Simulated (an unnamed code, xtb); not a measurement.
## C4H8F2Se: 9 structures ranked

9 gas-phase structures of C4H8F2Se, from a drawn sample of its isomers (lower ones may exist). Each was relaxed with GFN2-xTB; where two conformers were screened, the lower at r2SCAN-D4/def2-SVP//GFN2-xTB is listed:

A. `CC[C@H]([SeH])C(F)F`, a singlet
B. `CCC[Se]C(F)F`, a singlet
C. `C[Se]CCC(F)F`, a singlet
D. `C[Se][C@H](C)C(F)F`, a singlet
E. `C[C@@H](F)[Se][C@@H](C)F`, a singlet
F. `CCC(F)(F)C[SeH]`, a singlet
G. `C[Se][C@H](F)CCF`, a singlet
H. `CCC(F)(F)[Se]C`, a singlet
I. `CC[Se]CC(F)F`, a singlet

Question: Estimate their order in r2SCAN-D4/def2-SVP//GFN2-xTB energy at these geometries, lowest first.

Answer: Calculated order at r2SCAN-D4/def2-SVP//GFN2-xTB: F (0.000), H (0.257), A (0.285), D (0.351), C (0.365), I (0.368), B (0.622), E (0.742), G (0.785) eV. Less than 1 kcal/mol parts H and A; D and C; C and I; E and G, so the order within those pairs means little.

Energies above the lowest of each column, in eV; the last columns are at r2SCAN-D4/def2-SVP geometries and were run for some of them only (a dash: not run or not comparable):

```tsv
structure	GFN2-xTB	HF/STO-3G	r2SCAN-D4/def2-SVP//GFN2-xTB	r2SCAN-D4/def2-SVP	CCSD(T)/def2-SVP + ΔMP2/def2-TZVPP
F	0.000	0.112	0.000	0.000	0.000
H	0.049	0.000	0.257	0.255	0.223
A	0.176	0.439	0.285	0.288	0.220
D	0.302	0.246	0.351	0.372	0.218
C	0.282	0.168	0.365	0.382	–
I	0.319	0.221	0.368	0.378	0.225
B	0.310	0.238	0.622	–	–
E	0.339	0.493	0.742	–	–
G	0.360	0.475	0.785	–	–
```

CCSD(T)/def2-SVP + ΔMP2/def2-TZVPP puts F lowest of those it was run on; HF/STO-3G picks H. CCSD(T)/def2-SVP + ΔMP2/def2-TZVPP orders those it was run on as F (0.000), D (0.218), A (0.220), H (0.223), I (0.225) eV. Less than 1 kcal/mol parts D and A; A and H; H and I, so the order within those pairs means little. Flexible structures stand in one conformer each, not always the lowest. Frequencies (GFN2-xTB) were run for A, D, F, H, I alone. The ΔMP2 step shifts differences by up to 0.198 eV, which makes them less sure. ΔMP2 is the change of the MP2 energy from the smaller to the larger basis.

Over these structures GFN2-xTB departs from r2SCAN-D4/def2-SVP//GFN2-xTB by 0.138 eV on average once a common shift is removed. The r2SCAN-D4/def2-SVP//GFN2-xTB energy: about 1.4 s on a shared host (unnamed code, xtb 6.7.1).

Hardware for the timed runs behind this: 4 threads of Intel Xeon Platinum 8375C (Ice Lake). The machines were shared, and the unnamed code was a development build.
